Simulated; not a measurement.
Start from `Fc1cccnc1` and change one atom or group to get `CC(C)(C)c1cccnc1`.

PBE0-D4/def2-TZVP geometries, multiplicity 1.

```csv
property,`Fc1cccnc1`
HOMO–LUMO gap (B3LYP/def2-TZVPP) / eV,6.10
HOMO–LUMO gap (ωB97M-V/def2-TZVPP) / eV,10.69
HOMO energy (B3LYP/def2-TZVPP) / eV,-7.42
LUMO energy (PBE/def2-TZVPP) / eV,-2.02
HOMO–LUMO gap (PBE0/def2-TZVPP) / eV,6.52
HOMO energy (PBE/def2-TZVPP) / eV,-6.10
```

Task: What does the change do to each property? (Estimate.)

Result: The calculation gave: 
| property | `CC(C)(C)c1cccnc1` | shift |
| --- | --- | --- |
| HOMO–LUMO gap (B3LYP/def2-TZVPP) / eV | 6.14 | 0.04 |
| HOMO–LUMO gap (ωB97M-V/def2-TZVPP) / eV | 10.76 | 0.07 |
| HOMO energy (B3LYP/def2-TZVPP) / eV | -6.97 | 0.45 |
| LUMO energy (PBE/def2-TZVPP) / eV | -1.57 | 0.45 |
| HOMO–LUMO gap (PBE0/def2-TZVPP) / eV | 6.58 | 0.06 |
| HOMO energy (PBE/def2-TZVPP) / eV | -5.66 | 0.44 |

With PBE0 the HOMO rises by 0.41 eV and the LUMO rises by 0.48 eV, so the gap widens by about 0.07 eV. PBE moves the HOMO by 0.44 eV and ωB97M-V by 0.36 eV.

B3LYP here is the variant with VWN-RPA as its local correlation; programs differ in this.

Positive LUMOs are unbound, so they and the gaps depend on the basis.

Wall times of runs on species here (11 to 23 atoms): PBE0-D4/def2-TZVPP single point (2 runs), 2.8 to 3.1 s each on 4 threads, plus one NVIDIA H100 GPU for one of the runs; PBE0-D4/def2-TZVP vibrational analysis, 2.9 min on 4 threads. The processor was AMD EPYC 7B13 (where recorded). Some hosts and some GPUs were shared, so the times are rough. The program was a development build.
